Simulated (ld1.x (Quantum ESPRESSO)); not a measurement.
Building the ultrasoft potential for B (PBE, scalar-relativistic).

| Item | Value |
| --- | --- |
| Element | B |
| Generator | ld1.x (Quantum ESPRESSO) 7.5 |
| Type | ultrasoft |
| Functional | PBE |
| Relativity | scalar-relativistic |
| Frozen core | [He] |
| Valence charge | 3 |
| Reference configuration | 2s2 2p1 |
| Partial waves | 2s (bound): rcut 1.35, rcutus 1.70 bohr; 2s channel at 0.65 Ry: rcut 1.35, rcutus 1.70 bohr; 2p (bound): rcut 2.00, rcutus 2.70 bohr; 2p channel at 0.75 Ry: rcut 2.00, rcutus 2.70 bohr |
| Local potential | all-electron potential smoothed inside 2.45 bohr (lloc = -1) |
| Core correction | Bessel-smoothed model core inside 1.60 bohr |
| Augmentation charge | PSQ, radius 1.25 bohr |

Problem. Does the generator finish with these settings?

Solution. Yes, a potential is produced and its reference levels are reproduced.

Problem. Estimate the cutoffs (Ry, on a coarse ladder) from which the occupation-weighted sum of valence levels, in a spherical-Bessel basis at the reference potential, stays within 10 and 1 mRy of its value at 400 Ry.

Solution. 6 Ry and 10 Ry.

Problem. Does the potential have ghost states?

Solution. No extra level below or beside the all-electron valence levels (s, p, d, f tested).

Problem. Is the overlap operator S = 1 + Σ q|β⟩⟨β| positive definite (Bessel basis up to 400 Ry)?

Solution. Yes: its lowest eigenvalue is 0.45 (p channel).

Its largest configuration-test error is +67 meV (2s1 2p0). Test run stopped at test 5 of 7 (negative rho).

The run behind this needed 0.9 s of wall time on one thread (processor not recorded).
